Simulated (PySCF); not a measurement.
The aim was a calculation of C2H5O, charge -1, singlet, at a GFN2-xTB geometry (in this run its highest filled SCF level lies above zero, so its values depend strongly on the basis, on diffuse functions most of all) with CASSCF(8,6)/STO-3G run with PySCF.

Here is a job for PySCF.
```python
from pyscf import gto, scf, mcscf
import numpy

mol = gto.Mole()
mol.atom = '''
    C     1.140799   -0.410478   -0.009101
    C    -0.151040    0.496083   -0.000111
    O    -1.285991   -0.127858    0.012020
    H     0.019122    1.207797    0.901829
    H     0.002732    1.202400   -0.909209
    H     2.050888    0.196714   -0.019148
    H     1.146313   -1.046208    0.876113
    H     1.130325   -1.051473   -0.890466
'''
mol.basis = 'sto-3g'
mol.charge = -1
mol.spin = 0
mol.verbose = 4
mol.build()

mf = scf.RHF(mol)
mf.kernel()
mc = mcscf.CASSCF(mf, 8, 6)
mc.fix_spin_(ss=0.0)
mc.kernel()
occ = numpy.linalg.eigvalsh(mc.fcisolver.make_rdm1(mc.ci, mc.ncas, mc.nelecas))[::-1]
ss = mc.fcisolver.spin_square(mc.ci, mc.ncas, mc.nelecas)[0]
print('natural occupations', occ.round(4), ' <S^2>', round(ss, 4))
```

The log (banner, timings and long lists left out):

```
PySCF version 2.14.0

[INPUT] verbose = 4
[INPUT] num. atoms = 8
[INPUT] num. electrons = 26
[INPUT] charge = -1
[INPUT] spin (= nelec alpha-beta = 2S) = 0
[INPUT] symmetry False subgroup None
[INPUT] Mole.unit = angstrom
[INPUT] Symbol           X                Y                Z      unit          X                Y                Z       unit  Magmom
[...]
nuclear repulsion = 74.3464768142973
number of shells = 14
number of NR pGTOs = 60
number of NR cGTOs = 20
basis = sto-3g
ecp = {}

******** <class 'pyscf.scf.hf.RHF'> ********
method = RHF
initial guess = minao
damping factor = 0
level_shift factor = 0
DIIS = <class 'pyscf.scf.diis.CDIIS'>
diis_start_cycle = 1
diis_space = 8
diis_damp = 0
SCF conv_tol = 1e-09
SCF conv_tol_grad = None
SCF max_cycles = 50
direct_scf = True
direct_scf_tol = 1e-13
Set gradient conv threshold to 3.16228e-05
Initial guess from minao.
init E= -151.608444678494
[...]
cycle= 1 E= -151.150552502088  delta_E= 0.458  |g|= 0.581  |ddm|= 3.28
[...]
cycle= 2 E= -151.275376193049  delta_E= -0.125  |g|= 0.197  |ddm|= 1.29
[...]
cycle= 3 E= -151.288678879074  delta_E= -0.0133  |g|= 0.0478  |ddm|= 0.347
[...]
cycle= 4 E= -151.289714629351  delta_E= -0.00104  |g|= 0.0125  |ddm|= 0.0873
[...]
cycle= 5 E= -151.289830350078  delta_E= -0.000116  |g|= 0.00235  |ddm|= 0.0396
[...]
cycle= 6 E= -151.28983427231  delta_E= -3.92e-06  |g|= 0.000262  |ddm|= 0.00828
[...]
cycle= 7 E= -151.289834308742  delta_E= -3.64e-08  |g|= 6.41e-05  |ddm|= 0.000611
[...]
cycle= 8 E= -151.289834310992  delta_E= -2.25e-09  |g|= 1.12e-05  |ddm|= 0.000146
[...]
cycle= 9 E= -151.289834311091  delta_E= -9.96e-11  |g|= 1.94e-06  |ddm|= 4.24e-05
[...]
Extra cycle  E= -151.289834311094  delta_E= -2.44e-12  |g|= 8.35e-07  |ddm|= 4.78e-06
converged SCF energy = -151.289834311094

******** <class 'pyscf.mcscf.mc1step.CASSCF'> ********
CAS (3e+3e, 8o), ncore = 10, nvir = 2
max_cycle_macro = 50
max_cycle_micro = 4
conv_tol = 1e-07
conv_tol_grad = None
orbital rotation max_stepsize = 0.02
orbital rotation threshold for CI restart = 0.01
augmented hessian ah_max_cycle = 30
augmented hessian ah_conv_tol = 1e-12
augmented hessian ah_linear dependence = 1e-14
augmented hessian ah_level shift = 1e-08
augmented hessian ah_start_tol = 2.5
augmented hessian ah_start_cycle = 3
augmented hessian ah_grad_trust_region = 3
kf_trust_region = 3
kf_interval = 4
ci_response_space = 4
ci_grad_trust_region = 3
with_dep4 0
natorb = False
canonicalization = True
sorting_mo_energy = False
[...]
CASCI E = -151.297360863547  S^2 = 0.0000000
[...]
               |grad[o]|=0.00502  |grad[c]|=0.0022  |ddm|=0.00339  |maxRot[o]|=0.0295
macro iter  12 ( 15 JK    4 micro), CASSCF E = -151.341063615685  dE = -2.54977062e-04  S^2 = 0.0000000
               |grad[o]|=0.00212  |grad[c]|=0.00522  |ddm|=0.00601  |maxRot[o]|=0.0592
macro iter  13 ( 14 JK    4 micro), CASSCF E = -151.341052757511  dE =  1.08581741e-05  S^2 = 0.0000000
               |grad[o]|=0.00132  |grad[c]|=0.0034  |ddm|=0.00168  |maxRot[o]|=0.0198
macro iter  14 ( 21 JK    4 micro), CASSCF E = -151.341125573338  dE = -7.28158266e-05  S^2 = 0.0000000
               |grad[o]|=0.00127  |grad[c]|=0.00123  |ddm|=0.00276  |maxRot[o]|=0.0402
macro iter  15 ( 21 JK    4 micro), CASSCF E = -151.341145829448  dE = -2.02561100e-05  S^2 = 0.0000000
               |grad[o]|=0.000654  |grad[c]|=0.000253  |ddm|=0.000966  |maxRot[o]|=0.144
macro iter  16 ( 21 JK    4 micro), CASSCF E = -151.341153000659  dE = -7.17121114e-06  S^2 = 0.0000000
               |grad[o]|=0.000399  |grad[c]|=0.000347  |ddm|=0.00029  |maxRot[o]|=0.211
macro iter  17 ( 21 JK    4 micro), CASSCF E = -151.341158804157  dE = -5.80349840e-06  S^2 = 0.0000000
               |grad[o]|=0.000285  |grad[c]|=0.000327  |ddm|=0.00021  |maxRot[o]|=0.255
macro iter  18 ( 11 JK    2 micro), CASSCF E = -151.341160869954  dE = -2.06579662e-06  S^2 = 0.0000000
               |grad[o]|=0.000187  |grad[c]|=0.000271  |ddm|=0.000154  |maxRot[o]|=0.144
macro iter  19 (  6 JK    1 micro), CASSCF E = -151.341161395859  dE = -5.25905193e-07  S^2 = 0.0000000
               |grad[o]|=0.000113  |grad[c]|=0.000293  |ddm|=9.98e-05  |maxRot[o]|=0.076
macro iter  20 (  3 JK    1 micro), CASSCF E = -151.341161451773  dE = -5.59136595e-08  S^2 = 0.0000000
               |grad[o]|=5.33e-05  |grad[c]|=0.000105  |ddm|=5.66e-05  |maxRot[o]|=0.0195
macro iter  21 (  1 JK    1 micro), CASSCF E = -151.341161451812  dE = -3.97903932e-11  S^2 = 0.0000000
               |grad[o]|=1.97e-05  |grad[c]|=1.23e-05  |ddm|=    0  |maxRot[o]|=    0
1-step CASSCF converged in  21 macro (349 JK  73 micro) steps
CASSCF canonicalization
Density matrix diagonal elements [1.97427261 1.98035114 1.98204005 0.01720253 0.00886411 0.01212305
 0.00921828 0.01592824]
CASSCF energy = -151.341161451812
CASCI E = -151.341161451812  E(CI) = -10.0889328159386  S^2 = 0.0000000
natural occupations [1.9848e+00 1.9832e+00 1.9746e+00 2.6900e-02 1.6000e-02 1.4500e-02
 1.0000e-04 0.0000e+00]  <S^2> 0.0
```

**Question.** Why isn't this the intended calculation, and what should change?

**Answer.** The numbers of orbitals and electrons are swapped; PySCF takes orbitals first. The run ends without an error, but with the wrong result: -151.34116 Eh against -151.33071 Eh for the correct input (-6.56 kcal/mol). Mend: CASSCF(mf, 6, 8).
```diff
 mf.kernel()
-mc = mcscf.CASSCF(mf, 8, 6)
+mc = mcscf.CASSCF(mf, 6, 8)
 mc.fix_spin_(ss=0.0)
```
